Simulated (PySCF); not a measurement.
C$_{2}$H$_{3}$N, charge +1, doublet, at a GFN2-xTB geometry (a state made from the parent by changing its charge; the spin is typed, not shown lowest), atoms displaced at random by about 0.08 Å a coordinate.

PySCF was given this input:
```python
from pyscf import gto, scf, dft

mol = gto.M(
    atom='''
C    -1.163426   -0.032163    0.083148
C     0.193853   -0.050289    0.074869
N     1.338053    0.051842   -0.060847
H    -1.511259   -0.727002   -0.847502
H    -1.483348   -0.166940    0.954335
H    -1.539290    1.043212   -0.297164
''',
    basis='6-31g',
    charge=1,
    spin=1,
    verbose=4,
)

mf = dft.UKS(mol)
mf.xc = 'pbe'
mf.kernel()
g = mf.nuc_grad_method()
grad = g.kernel()
```

### Question
What is the computed number of basis functions (PySCF with PBE/6-31G, gradient)?

### Answer
33

### Question
What <S^2> does PBE/6-31G, gradient give?

### Answer
0.753

### Question
Predict the Mulliken (on the basis functions themselves) charges in atom order from PBE/6-31G, gradient.

### Answer
C1 -0.50, C2 0.41, N3 0.00, H4 0.38, H5 0.32, H6 0.39

### Question
What HOMO energy does PBE/6-31G, gradient give?

### Answer
-16.14 eV

### Question
Predict the nuclear repulsion energy from PBE/6-31G, gradient.

### Answer
60.0328 Eh

### Question
Give the total energy at the level PBE/6-31G, gradient.

### Answer
-132.0722 Eh

These values belong to the state on which the SCF converged, which isn't shown to be the lowest.
